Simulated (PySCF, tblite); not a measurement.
Isomers of C5H10NPS, one GFN2-xTB conformer each. Single-point energies are computed at PBE0/pcSseg-1 (PySCF, gas phase, no added dispersion term), electronic only.

Question: Rank them by PBE0/pcSseg-1 energy, lowest first (kcal/mol).
A. `[CH3:1][CH:2]([CH3:3])[P@@H:4](=[S:5])[CH2:6][C:7]#[N:8]` with C1–C2–P4–S5 62°, C2–P4–C6–C7 46°
B. `[CH3:1][P:2]([CH3:3])(=[S:4])[CH2:5][CH2:6][C:7]#[N:8]` with C1–P2–C5–C6 78°, P2–C5–C6–C7 -80°
C. `[CH3:1][S:2][CH2:3][P:4]([CH3:5])[CH2:6][C:7]#[N:8]` with C1–S2–C3–P4 -164°, S2–C3–P4–C5 -164°, C3–P4–C6–C7 -164°

Answer: B (0.0), A (11.2), C (30.4).

GFN2-xTB itself gives, in the same order: 0.0, 0.6, 31.1. Both levels put the same isomer lowest; measured from each level's own lowest isomer, the values differ by up to 10.6 kcal/mol (CC(C)[P@@H](=S)CC#N: 0.6 against 11.2).

Which frontier levels, dipoles and rotational constants go with these structures?

```json
{"SMILES": "CP(C)(=S)CCC#N", "HOMO (eV, PBE0/pcSseg-1)": "-6.69", "LUMO (eV)": "0.34", "dipole (D)": "4.74", "A, B, C (MHz)": "2049, 974.7, 895.3"}
{"SMILES": "CC(C)[P@@H](=S)CC#N", "HOMO (eV, PBE0/pcSseg-1)": "-7.07", "LUMO (eV)": "-0.25", "dipole (D)": "1.01", "A, B, C (MHz)": "1766, 1101, 812.2"}
{"SMILES": "CSCP(C)CC#N", "HOMO (eV, PBE0/pcSseg-1)": "-6.79", "LUMO (eV)": "0.24", "dipole (D)": "5.65", "A, B, C (MHz)": "3015, 686.4, 593.3"}
```

What happens when harmonic zero-point energies from GFN2-xTB frequencies are added?

```tsv
SMILES	ZPE (kcal/mol)	electronic (kcal/mol)	with ZPE (kcal/mol)
CP(C)(=S)CCC#N	87.0	0.0	0.0
CC(C)[P@@H](=S)CC#N	87.1	11.2	11.4
CSCP(C)CC#N	86.2	30.4	29.5
```

The zero-point energies span 0.9 kcal/mol. The order is unchanged.

Wall-clock times with 18 atoms in the input, where recorded: PBE0/pcSseg-1 NMR shielding in PySCF (3 runs), 35 s to 2.1 min each. They ran on one thread of Arm Neoverse N1 or Arm Neoverse V1 (where recorded). Some hosts were shared with other jobs.
